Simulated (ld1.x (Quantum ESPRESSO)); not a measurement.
**Which change was made? (Po, TM semilocal)**

| Property | Result |
| --- | --- |
| Element | polonium |
| Generator | ld1.x (Quantum ESPRESSO) 7.5 |
| Type | norm-conserving Troullier–Martins (semilocal form) |
| Functional | PBE |
| Relativity | scalar-relativistic |
| Frozen core | [Xe] 4f14 |
| Valence charge | 16 |
| Reference configuration | 5d10 6s2 6p4 |
| Partial waves | 6p (bound): rc 2.05 bohr; 5d (bound): rc 1.40 bohr; 6s (bound): rc 1.35 bohr |
| Local potential | the s channel |
| Core correction | Bessel-smoothed model core, default radius (core density twice the valence density) |

Cutoffs, loose and tight: the cutoffs (Ry, on a coarse ladder) from which the occupation-weighted sum of valence levels, in a spherical-Bessel basis at the reference potential, stays within 10 and 1 mRy of its value at 400 Ry. They do not see the model core or the augmentation charge, which bear on the density cutoff. Test errors are all-electron minus pseudo excitation energies from the reference, over the configurations 5d10 6s2 6p3; 5d10 6s2 6p2; 5d10 6s2 6p1; 5d10 6s2 6p3.5; 5d10 6s0 6p6; 5d10 6s2 6p4.3; 5d9 6s2 6p5; variants that change the core or the reference have their own tests.

The base gives: outcome: generated; cutoff, loose: 120 Ry; cutoff, tight: 200 Ry; bound ghosts: none; largest test error (meV): -113.

Task: After one change the result is: outcome: generated; cutoff, loose: 110 Ry; cutoff, tight: 200 Ry; bound ghosts: none; largest test error (meV): -58. Which change was it?
A. wave 6s (bound): rc 1.35 bohr becomes 6s (bound): rc 0.86 bohr
B. reference 5d10 6s1 6p5
C. all radii but the core radius scaled by about 1.27 (s 1.72, p 2.60, d 1.78 bohr)

Result: B. The others give: wave 6s (bound): rc 1.35 bohr becomes 6s (bound): rc 0.86 bohr → outcome: failed: the pseudo-atom did not reach self-consistency | all radii but the core radius scaled by about 1.27 (s 1.72, p 2.60, d 1.78 bohr) → outcome: generated; cutoff, loose: 60 Ry; cutoff, tight: 100 Ry; bound ghosts: none; largest test error (meV): -179.

Timing: 4 timed runs behind this (1 unconverged or failed) lasted 1.5 to 2.6 s of wall time each, on one thread (processor not recorded).
